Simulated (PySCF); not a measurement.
Record of a relaxation.

Compound: Au(pzH)(SiH3), C3H7AuN2Si (singlet state).
Bonds: Au1–N2, Au1–Si11, N2–C3, N2–N6, C3–C4, C4–C5, C5–N6. Hydrogens: H7 on C3; H8 on C4; H9 on C5; H10 on N6; H12, H13, H14 on Si11.

Computed by this run: PySCF 2.14.0, PBE0-D3(BJ)/def2-SVP geometry optimisation, gas phase, def2 core potentials past Kr; density fitting, grid level 1; the optimiser is geomeTRIC in internal coordinates, started from a GFN2-xTB structure with every atom displaced at random (about 0.03 Å). The frame can shift and turn from step to step; on so coarse a grid that alone can change the energy by a few meV, and forces under 0.02 eV/Å are noise.

Step 0: E = -17758.6533 eV, largest atomic force 6.480 eV/Å
```
atom  x, y, z in Å  |  force x, y, z in eV/Å
Au1     0.120   -0.045   -1.620   -0.369   0.190   0.740
N2      0.009    0.005    0.751   -1.669  -0.299  -3.028
C3      0.950    0.298    1.560    6.257   1.465   0.685
C4      0.687    0.167    2.902   -6.064  -1.618  -1.610
C5     -0.736   -0.254    2.789    2.307   0.886   3.169
N6     -1.031   -0.292    1.503   -0.082  -0.332   0.495
H7      1.999    0.594    1.214   -1.619  -0.380  -0.080
H8      1.208    0.338    3.785    1.192   0.331   1.484
H9     -1.455   -0.445    3.637    0.576   0.087  -1.214
H10    -1.901   -0.571    1.108   -0.697  -0.202  -0.558
Si11    0.043    0.024   -3.919   -0.047   0.963  -0.684
H12     1.379    0.388   -4.538   -0.169  -0.025   0.147
H13    -0.968    1.003   -4.590    0.514  -0.388   0.617
H14    -0.322   -1.254   -4.538   -0.128  -0.676  -0.165
```

Step 1: E = -17759.0356 eV, largest atomic force 2.971 eV/Å
```
atom  x, y, z in Å  |  force x, y, z in eV/Å
Au1     0.131   -0.023   -1.596   -0.258   0.154   0.724
N2      0.107    0.038    0.742   -0.920  -0.127  -1.891
C3      1.090    0.338    1.559   -0.229  -0.438   1.384
C4      0.581    0.139    2.846   -0.461   0.021   2.246
C5     -0.775   -0.264    2.793    2.774   1.024  -0.286
N6     -0.963   -0.274    1.477   -0.960  -0.501  -1.409
H7      2.118    0.626    1.271   -0.728  -0.146  -0.160
H8      1.070    0.300    3.790    0.531   0.097   0.345
H9     -1.513   -0.464    3.580    0.163  -0.010  -0.473
H10    -1.817   -0.547    1.013   -0.029   0.019  -0.370
Si11    0.010    0.016   -3.897   -0.040   0.353  -0.485
H12     1.323    0.379   -4.544   -0.068  -0.017   0.074
H13    -1.005    0.986   -4.498    0.248  -0.158   0.329
H14    -0.378   -1.293   -4.493   -0.024  -0.271  -0.026
```

Step 2: E = -17758.9919 eV, largest atomic force 4.473 eV/Å
```
atom  x, y, z in Å  |  force x, y, z in eV/Å
Au1     0.078   -0.003   -1.550   -0.001   0.064   0.417
N2      0.073    0.025    0.690    1.351   0.241   0.075
C3      1.075    0.311    1.574   -2.908  -0.867  -0.379
C4      0.592    0.154    2.905    3.443   1.147  -0.145
C5     -0.657   -0.212    2.706   -4.293  -1.248   0.147
N6     -1.013   -0.305    1.402    1.880   0.543   0.418
H7      2.025    0.582    1.223    1.421   0.450  -0.645
H8      1.106    0.328    3.888   -0.503  -0.224  -1.156
H9     -1.392   -0.414    3.435   -1.012  -0.330   1.040
H10    -1.888   -0.596    0.945    0.631   0.247   0.378
Si11    0.011    0.022   -3.861    0.134  -0.657  -0.007
H12     1.324    0.393   -4.475    0.099  -0.002  -0.055
H13    -0.969    0.994   -4.379   -0.353   0.347  -0.200
H14    -0.384   -1.323   -4.458    0.111   0.291   0.112
```

Step 3: E = -17759.3862 eV, largest atomic force 1.048 eV/Å
```
atom  x, y, z in Å  |  force x, y, z in eV/Å
Au1     0.079   -0.003   -1.553   -0.093   0.039   0.286
N2      0.061    0.020    0.678    0.515  -0.004   0.913
C3      1.040    0.300    1.548   -0.288  -0.095   0.001
C4      0.603    0.159    2.890    0.431   0.232  -0.329
C5     -0.710   -0.227    2.761   -0.326  -0.059  -0.365
N6     -0.985   -0.298    1.439   -0.331  -0.114  -0.115
H7      2.011    0.577    1.172    0.393   0.155  -0.117
H8      1.152    0.342    3.827   -0.185  -0.116  -0.525
H9     -1.462   -0.436    3.508   -0.249  -0.111   0.167
H10    -1.847   -0.585    0.980    0.112   0.090   0.191
Si11    0.023    0.023   -3.867    0.079  -0.356  -0.055
H12     1.342    0.393   -4.476    0.051  -0.007  -0.031
H13    -0.962    1.003   -4.399   -0.179   0.179  -0.093
H14    -0.365   -1.313   -4.465    0.069   0.166   0.072
```

Step 4: E = -17759.3525 eV, largest atomic force 1.901 eV/Å
```
atom  x, y, z in Å  |  force x, y, z in eV/Å
Au1     0.092    0.009   -1.497    0.019   0.075   0.120
N2      0.124    0.040    0.713   -0.283  -0.015  -1.880
C3      1.097    0.325    1.561   -0.377  -0.197   0.299
C4      0.597    0.154    2.858   -0.797  -0.175   0.381
C5     -0.740   -0.242    2.705    0.452   0.201   0.644
N6     -0.978   -0.285    1.385    1.148   0.212   0.473
H7      2.099    0.625    1.215   -0.496  -0.145   0.070
H8      1.117    0.309    3.790    0.142   0.015   0.316
H9     -1.518   -0.476    3.443    0.275   0.072  -0.197
H10    -1.820   -0.551    0.896   -0.080  -0.011  -0.178
Si11   -0.002    0.008   -3.817   -0.081   0.142  -0.088
H12     1.312    0.366   -4.456   -0.024  -0.005   0.011
H13    -1.010    0.995   -4.365    0.115  -0.099   0.066
H14    -0.391   -1.321   -4.389   -0.013  -0.070  -0.036
```

Step 5: E = -17759.4294 eV, largest atomic force 0.133 eV/Å
```
atom  x, y, z in Å  |  force x, y, z in eV/Å
Au1     0.078    0.010   -1.513   -0.036   0.030   0.022
N2      0.090    0.027    0.685    0.025  -0.012  -0.039
C3      1.059    0.308    1.548    0.088   0.006   0.029
C4      0.596    0.158    2.866    0.086   0.059   0.081
C5     -0.723   -0.232    2.737   -0.061   0.017  -0.032
N6     -0.974   -0.291    1.416   -0.096  -0.085  -0.032
H7      2.043    0.602    1.184   -0.044  -0.007   0.020
H8      1.142    0.321    3.791    0.040  -0.004   0.017
H9     -1.487   -0.461    3.478    0.020  -0.003  -0.033
H10    -1.831   -0.560    0.949   -0.028   0.013  -0.007
Si11    0.011    0.015   -3.837   -0.024   0.031  -0.029
H12     1.332    0.376   -4.457   -0.006  -0.003  -0.001
H13    -0.987    1.001   -4.384    0.036  -0.032   0.013
H14    -0.370   -1.317   -4.418    0.001  -0.010  -0.008
```

Step 6: E = -17759.4305 eV, largest atomic force 0.084 eV/Å
```
atom  x, y, z in Å  |  force x, y, z in eV/Å
Au1     0.074    0.014   -1.513   -0.015   0.017   0.004
N2      0.094    0.025    0.685    0.051  -0.032  -0.005
C3      1.063    0.306    1.552   -0.039  -0.001   0.026
C4      0.599    0.161    2.872   -0.070  -0.006  -0.046
C5     -0.723   -0.230    2.735    0.039   0.022  -0.010
N6     -0.973   -0.295    1.413    0.029  -0.005   0.043
H7      2.046    0.599    1.189    0.021   0.010  -0.005
H8      1.146    0.323    3.797   -0.005  -0.009  -0.023
H9     -1.489   -0.458    3.472   -0.009  -0.010   0.010
H10    -1.831   -0.561    0.944    0.000   0.021   0.008
Si11    0.007    0.015   -3.838    0.002  -0.018   0.006
H12     1.327    0.376   -4.459    0.003  -0.002   0.000
H13    -0.988    0.997   -4.387   -0.010   0.010  -0.010
H14    -0.372   -1.319   -4.418    0.004   0.004   0.002
```

Step 7: E = -17759.4309 eV, largest atomic force 0.029 eV/Å
```
atom  x, y, z in Å  |  force x, y, z in eV/Å
Au1     0.072    0.018   -1.512   -0.006   0.010  -0.006
N2      0.098    0.025    0.685    0.021  -0.005  -0.006
C3      1.065    0.307    1.553   -0.018  -0.003   0.006
C4      0.598    0.161    2.872   -0.019   0.002  -0.013
C5     -0.722   -0.230    2.734    0.004   0.013  -0.003
N6     -0.970   -0.294    1.412    0.015  -0.018   0.017
H7      2.048    0.602    1.193    0.009  -0.001  -0.002
H8      1.146    0.321    3.796   -0.002  -0.003  -0.004
H9     -1.489   -0.460    3.470   -0.002  -0.003   0.005
H10    -1.829   -0.555    0.943    0.000   0.010   0.002
Si11    0.004    0.014   -3.838    0.000  -0.006   0.009
H12     1.324    0.374   -4.459    0.002  -0.001   0.001
H13    -0.991    0.995   -4.390   -0.006   0.005  -0.007
H14    -0.373   -1.321   -4.415    0.001   0.000   0.002
```

Step 8: E = -17759.4310 eV, largest atomic force 0.021 eV/Å
```
atom  x, y, z in Å  |  force x, y, z in eV/Å
Au1     0.070    0.021   -1.512    0.003   0.001  -0.007
N2      0.104    0.022    0.685    0.002  -0.019  -0.004
C3      1.069    0.305    1.555   -0.001   0.017  -0.008
C4      0.598    0.164    2.872    0.018   0.000   0.010
C5     -0.721   -0.227    2.733   -0.013  -0.006   0.004
N6     -0.965   -0.297    1.411   -0.004   0.005  -0.005
H7      2.053    0.599    1.196   -0.004  -0.005   0.001
H8      1.145    0.323    3.797    0.001   0.002   0.008
H9     -1.490   -0.457    3.468    0.004   0.001  -0.001
H10    -1.825   -0.553    0.941   -0.002   0.004  -0.003
Si11   -0.001    0.014   -3.837   -0.004   0.007   0.002
H12     1.319    0.373   -4.460    0.000   0.000   0.002
H13    -0.998    0.992   -4.394    0.003  -0.004   0.000
H14    -0.376   -1.324   -4.411   -0.002  -0.003   0.001
```

Problem. Summarise the path.

Solution. The energy falls by 17.93 kcal/mol from step 0 to step 8; nine tenths of that is first reached at step 3. It rises by more than 0.2 meV at steps 2 and 4. The largest force goes from 6.480 to 0.021 eV/Å. Among the bonds Au1–N2 changes most, from 2.374 to 2.198 Å; the atoms move by 0.127 Å rms after alignment.

Problem. Follow the three bonds and two angles with the largest change from start to end.

Solution. 
```
step  E above end (kcal/mol)  largest force (eV/Å)  Au1–N2 (Å)  C4–C5 (Å)  Si11–H13 (Å)  C4–C3–H7 (°)  C3–C4–H8 (°)
   0                   17.93                 6.480       2.374      1.488         1.559         119.7         135.9
   1                    9.12                 2.971       2.339      1.416         1.528         128.0         128.4
   2                   10.13                 4.473       2.240      1.317         1.474         130.4         130.2
   3                    1.03                 1.048       2.231      1.375         1.488         129.3         129.4
   4                    1.81                 1.901       2.211      1.403         1.513         130.5         127.7
   5                    0.04                 0.133       2.198      1.381         1.506         129.8         128.1
   6                    0.01                 0.084       2.198      1.385         1.502         129.7         128.1
   7                    0.00                 0.029       2.198      1.384         1.503         129.7         128.0
   8                    0.00                 0.021       2.198      1.383         1.503         129.7         127.9
```

What follows is the cost of the whole optimisation. On AMD EPYC 9R45, one thread, shared host with 96 logical CPUs at a one-minute load of 11, this took 60 s and 0.64 GiB of memory at its peak.
